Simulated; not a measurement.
Charge is removed step by step from the 4s1/2 level of the nobelium ion No+, starting from [Rn] 5f14 7s1. All-electron calculation, Dirac Kohn-Sham, BLYP, spin-unpolarised, spherical densities, point nucleus. Program: a radial shooting solver on a logarithmic mesh with Libxc functionals.

removed (e)	E - E(0) (eV)	eigenvalue (eV)	E minus straight line (eV)
0	0.000	-2048.6	0.000
0.1	205.06	-2052.7	-1.904
0.2	410.54	-2056.9	-3.394
0.3	616.44	-2061.1	-4.465
0.4	822.76	-2065.3	-5.114
0.5	1029.5	-2069.6	-5.339
0.6	1236.7	-2073.8	-5.137
0.7	1444.3	-2078.2	-4.505
0.8	1652.3	-2082.5	-3.440
0.9	1860.8	-2086.9	-1.939
1	2069.7	-2091.3	0.000

Removing the whole electron costs 2069.7 eV by Delta-SCF, against 2048.6 eV from minus the eigenvalue at the starting occupation. Slater's transition state (half an electron removed) gives 2069.6 eV. Integrating minus the eigenvalue over the occupation (Janak's theorem) gives 2069.7 eV. The mean slope of the eigenvalue, de/dn, is 42.7 eV per electron.

Timing: 11 timed runs behind this took 0.17 to 0.19 s of wall time each (median 0.18 s), on one thread (processor not recorded).
